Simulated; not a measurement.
The numbers below are computed, except where a source is named.
Problem. Cn, 112 electrons, occupied as [Rn] 5f14 6d10 7s2 (a chosen configuration; the ground configuration is not known). Level of theory: scalar-relativistic Kohn-Sham, PBE, spin-unpolarised, spherical densities, finite nucleus; Fermi nuclear charge, rms radius 6.07 fm (estimated from 0.836 A^(1/3) + 0.57 fm); hard spherical wall at 2 bohr (a radial shooting solver on a logarithmic mesh with Libxc functionals). Some entries of the table are withheld. Estimate them.

orbital  occ.  eigenvalue (hartree)  <r> (bohr)  r(max) (bohr)
1s          2             -7058.068    0.009809       0.005271
2s          2             -1434.092     0.04119        0.03430
2p          6             -1076.837     0.04156        0.03185
3s          2                   (1)      0.1076        0.09935
3p          6             -286.6050         (2)         0.1080
3d         10             -228.6645      0.1083        0.08952
4s          2             -106.7540      0.2296         0.2203
4p          6             -75.93541      0.2579         0.2468
4d         10             -53.90153      0.2664         0.2497
4f         14             -33.43738      0.2530            (3)
5s          2                   (4)      0.4540         0.4396
5p          6             -15.27026      0.5267         0.5043
5d         10              -7.31166      0.5975         0.5557
6s          2              -2.63492      0.9410         0.8855
5f         14              -0.09975      0.7276         0.6200
6p          6               0.03683       1.106          1.082
6d         10               2.44266       1.217          1.271
7s          2                   (5)       1.268          1.496
6f          0               5.17897       1.247          1.423
7p          0               6.55386       1.237          1.576
7d          0               9.37730       1.200          1.629

Solution. 
(1) 3s eigenvalue (hartree): -381.9034
(2) 3p <r> (bohr): 0.1173
(3) 4f r(max) (bohr): 0.2104
(4) 5s eigenvalue (hartree): -25.47026
(5) 7s eigenvalue (hartree): 4.07101

Timing: the calculation behind this needed 0.17 s of wall time on one thread (processor not recorded).
